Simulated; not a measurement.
The numbers below are computed, except where a source is named.
All-electron atom: Am19+ in [Xe] 4f14 5d8. Code: a radial shooting solver on a logarithmic mesh with Libxc functionals. Model: scalar-relativistic Kohn-Sham, r2SCAN, spin-polarised, spherical densities, finite nucleus; open shells are filled with parallel spins first (spin-orbit coupling, left out, can overturn this in heavy ions); meta-GGA in the generalised Kohn-Sham scheme; Fermi nuclear charge, rms radius 5.9048 fm.

X-ray form factor f0, the Fourier transform of the density (f0(0) = 76):

sin(theta)/lambda (1/angstrom)  f0 (electrons)
0.05                                    75.751
0.1                                     75.014
0.15                                    73.817
0.2                                     72.208
0.25                                    70.244
0.3                                     67.994
0.4                                     62.930
0.5                                     57.577
0.6                                     52.389
0.8                                     43.492
1                                       36.797
1.25                                    30.536
1.5                                     25.568
2                                       18.491

Cost: the calculation behind this took 0.21 s on one thread (processor not recorded).
